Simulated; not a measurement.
Values are calculated unless marked as measured or tabulated.
Pa76+, configuration [Ne] 3s1 3p3 4s1 (not the ground configuration). Code: a radial shooting solver on a logarithmic mesh with Libxc functionals. Model: scalar-relativistic Kohn-Sham, SOGGA, spin-polarised, spherical densities, finite nucleus; open shells are filled with parallel spins first (spin-orbit coupling, left out, can overturn this in heavy ions); Fermi nuclear charge, rms radius 5.6995 fm.

Radial electron density D(r) = 4 pi r^2 rho(r):

| r (bohr) | D(r) (e/bohr) | spin D(r) |
|---|---|---|
| 0.001106 | 23.43 | 0.555 |
| 0.001237 | 27.06 | 0.638 |
| 0.001395 | 31.47 | 0.737 |
| 0.00156 | 36.10 | 0.840 |
| 0.001759 | 41.65 | 0.962 |
| 0.001967 | 47.40 | 1.09 |
| 0.002218 | 54.15 | 1.23 |
| 0.002481 | 60.99 | 1.37 |
| 0.002797 | 68.83 | 1.52 |
| 0.003129 | 76.54 | 1.67 |
| 0.003528 | 85.08 | 1.83 |
| 0.003946 | 93.12 | 1.96 |
| 0.004449 | 101.6 | 2.10 |
| 0.004976 | 109.0 | 2.21 |
| 0.00561 | 116.1 | 2.30 |
| 0.006275 | 121.7 | 2.37 |
| 0.007075 | 126.1 | 2.42 |
| 0.007914 | 128.5 | 2.46 |
| 0.008923 | 129.0 | 2.53 |
| 0.009981 | 127.7 | 2.64 |
| 0.01125 | 124.4 | 2.86 |
| 0.01259 | 120.2 | 3.23 |
| 0.01419 | 115.3 | 3.87 |
| 0.01587 | 111.2 | 4.76 |
| 0.0179 | 108.8 | 6.09 |
| 0.02002 | 109.2 | 7.65 |
| 0.02257 | 113.3 | 9.60 |
| 0.02525 | 120.5 | 11.5 |
| 0.02846 | 130.8 | 13.2 |
| 0.03184 | 141.3 | 14.1 |
| 0.0359 | 150.6 | 13.9 |
| 0.04015 | 154.8 | 12.4 |
| 0.04527 | 152.0 | 9.32 |
| 0.05063 | 141.7 | 5.61 |
| 0.05709 | 123.5 | 1.89 |
| 0.06386 | 102.5 | 0.0986 |
| 0.072 | 80.20 | 1.52 |
| 0.08053 | 63.24 | 6.66 |
| 0.0908 | 51.59 | 15.6 |
| 0.1016 | 46.43 | 25.2 |
| 0.1145 | 44.18 | 33.5 |
| 0.1281 | 41.85 | 36.9 |
| 0.1444 | 36.78 | 34.9 |
| 0.1615 | 29.71 | 29.1 |
| 0.1821 | 21.60 | 21.4 |
| 0.2037 | 15.45 | 15.4 |
| 0.2297 | 11.12 | 11.1 |
| 0.2569 | 8.549 | 8.55 |
| 0.2896 | 6.275 | 6.27 |
| 0.324 | 4.191 | 4.19 |
| 0.3653 | 2.245 | 2.25 |
| 0.4086 | 1.009 | 1.01 |
| 0.4606 | 0.3286 | 0.329 |
| 0.5152 | 0.08772 | 0.0877 |
| 0.5809 | 0.01543 | 0.0154 |
| 0.6498 | 0.002184 | 0.00218 |
| 0.7326 | 0.0001813 | 0.000181 |

D(r) has 2 maxima, at r = 0.00864, 0.0411 bohr, and minima at 0.0186 bohr, inside which lie 1.92 electrons.

The calculation behind this took 0.12 s of wall time on one thread of Intel Xeon Platinum 8375C. The host was shared with other jobs, which can slow a run.
